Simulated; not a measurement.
Reactions of `O=CBO[SiH3]`.

Computed with an electronic-structure code on PBE0-D4/def2-TZVP structures; ΔE is electronic, products minus reactants. CCSD(T)/CBS is the MP2 limit (def2-TZVPP, def2-QZVPP) plus CCSD(T) − MP2 in def2-TZVPP, frozen cores. This one scheme is used for every species, atoms too. Functionals use def2-TZVPP. B3LYP here is the variant with VWN-RPA as its local correlation; programs differ in this. Open shells (•) are unrestricted, without spin–orbit coupling. Spin–orbit coupling would lower the free atoms: a little for B, C, O, Si. Elements past krypton have def2 core potentials. For Br, Sc, Te outer-core shells are correlated without core-valence functions, so the limit isn't a true one: a few kJ/mol of doubt a bond, and 10 to 20 or more in all where bonds break to atoms. Scalar relativity is left out up to krypton. Each species was taken in one conformer, which may not be the lowest.

```csv
reaction,CCSD(T)/CBS(def2) (kcal/mol)
`O=CBO[SiH3]` + H₂ → `BO[SiH3]` + `C=O`,?
`O=CBO[SiH3]` + HBr → `O=CBBr` + `O[SiH3]`,14.6
`O=CBO[SiH3]` → `O=CB(O)[SiH3]`,23.7
`O=CBO[SiH3]` + `OC[SiH2]S` → `O=COC[SiH2]S` + `BO[SiH3]`,-9.4
`O=CBO[SiH3]` → B• + C• + 5 H• + 2 O• + Si•,?
`O=CBO[SiH3]` → `[SiH3]B1OCO1`,6.8
`O=CBO[SiH3]` → `C[SiH]1OB1O`,-30.5
`O=CBO[SiH3]` + CH₃SH → `CSBO[SiH3]` + `C=O`,-18.9
`O=CBO[SiH3]` + `[SiH3][TeH]` → `O=CB[TeH]` + `[SiH3]O[SiH3]`,4.7
`O=CBO[SiH3]` + `[F][Sc]([F])[F]` → `O=CBF` + `[F][Sc]([F])[O][SiH3]`,?
```

Problem. Fill in the missing values. (An estimate is asked.)

Solution. Computed: `O=CBO[SiH3]` + H₂ → `BO[SiH3]` + `C=O`: -3.5 kcal/mol; `O=CBO[SiH3]` → B• + C• + 5 H• + 2 O• + Si•: +925.5 kcal/mol; `O=CBO[SiH3]` + `[F][Sc]([F])[F]` → `O=CBF` + `[F][Sc]([F])[O][SiH3]`: +6.6 kcal/mol.

Largest T1 diagnostic: 0.017, for `[F][Sc]([F])[F]`.

Wall times of runs on species here (2 to 12 atoms): PBE0-D4/def2-TZVPP single point (20 runs), 0.05 to 8.5 s each on 2 to 4 threads, plus one NVIDIA H100 GPU for one of the runs; PBE0-D4/def2-TZVP vibrational analysis (17 runs), 0.15 s to 4.5 min each on 2 to 4 threads. They ran on various AMD EPYC, Arm Neoverse and Intel Xeon processors (where recorded). Some hosts and some GPUs were shared, and the program was a development build.
